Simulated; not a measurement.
The numbers below are computed, except where a source is named.
Sc7+, configuration [Ne] 3s2 3p1.75 3d0.25 (fractional occupations, a model configuration).

Code: a radial shooting solver on a logarithmic mesh with Libxc functionals. Model: scalar-relativistic Kohn-Sham, PW91, spin-polarised, spherical densities, point nucleus; open shells are filled with parallel spins first.

Energy parts (hartree):
part                       energy
total                  -747.14120
kinetic                 753.12441
electron-nucleus      -1705.08603
Hartree                 240.09352
exchange-correlation    -35.27310

Orbitals (lengths in bohr, moments of r in powers of bohr; <r^-3> diverges for s and p1/2):
| orbital | occ. | eigenvalue (hartree) | <r> | <r^2> | <r^-3> |
|---|---|---|---|---|---|
| 1s up | 1 | -166.9191 | 0.07303 | 0.007172 | - |
| 1s down | 1 | -166.8901 | 0.07302 | 0.007171 | - |
| 2s up | 1 | -22.43764 | 0.3419 | 0.1382 | - |
| 2s down | 1 | -22.40424 | 0.3415 | 0.1378 | - |
| 2p up | 3 | -19.31998 | 0.3054 | 0.1150 | 226.7 |
| 2p down | 3 | -19.27816 | 0.3051 | 0.1148 | 226.7 |
| 3s up | 1 | -6.28671 | 0.9638 | 1.057 | - |
| 3s down | 1 | -6.10768 | 0.9680 | 1.068 | - |
| 3p up | 1.75 | -5.43032 | 0.9886 | 1.126 | 35.51 |
| 3p down | 0 | -5.25631 | 0.9949 | 1.143 | 35.30 |
| 3d up | 0.25 | -4.15429 | 0.9960 | 1.162 | 3.685 |
| 3d down | 0 | -3.99808 | 1.003 | 1.183 | 3.714 |
| 4s up | 0 | -2.75539 | 2.011 | 4.530 | - |
| 4s down | 0 | -2.68560 | 2.020 | 4.583 | - |
| 4p up | 0 | -2.45920 | 2.107 | 5.007 | 10.82 |
| 4d up | 0 | -2.02947 | 2.239 | 5.746 | 1.257 |
| 4f up | 0 | -1.79887 | 2.113 | 5.004 | 0.2512 |

The highest occupied level is 3d up at -113.04 eV. The configuration is held as typed, so some empty levels lie below it. Summed over all electrons, <r^2> = 5.366 bohr^2, which gives a Langevin (diamagnetic) susceptibility term of -4.25 x 10^-6 cm^3/mol. The density falls to 0.001 e/bohr^3 at r = 2.23 bohr.

Cost: the calculation behind this needed 0.15 s (wall time) on one thread (processor not recorded).
